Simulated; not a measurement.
Species: Ge IV. Configuration: [Ar] 3d9.5 4s1 5s0.5 (fractional occupations, a model configuration). Calculated with a radial shooting solver on a logarithmic mesh with Libxc functionals: Dirac Kohn-Sham, LDA (Slater exchange, Perdew-Wang correlation), spin-unpolarised, spherical densities, finite nucleus; open shells fill j = l - 1/2 first; Fermi nuclear charge, rms radius 4.0742 fm.

Spin-orbit splittings of the eigenvalues, e(l+1/2) - e(l-1/2), with zeta = 2 splitting/(2l+1) and mean radii in bohr:

| shell | occ. | splitting (eV) | zeta (eV) | <r> j=l-1/2 | <r> j=l+1/2 |
|---|---|---|---|---|---|
| 2p | 6 | 31.81 | 21.21 | 0.1814 | 0.1850 |
| 3p | 6 | 4.342 | 2.895 | 0.6362 | 0.6466 |
| 3d | 9.5 | 0.6151 | 0.2460 | 0.7052 | 0.7096 |
| 4p | 0 | 0.4436 | 0.2957 | 2.040 | 2.065 |
| 4d | 0 | 0.04363 | 0.01745 | 2.925 | 2.933 |
| 4f | 0 | 0.0003453 | 0.00009866 | 4.487 | 4.487 |

Cost: the calculation behind this took 0.1 s of wall time on one thread (processor not recorded).
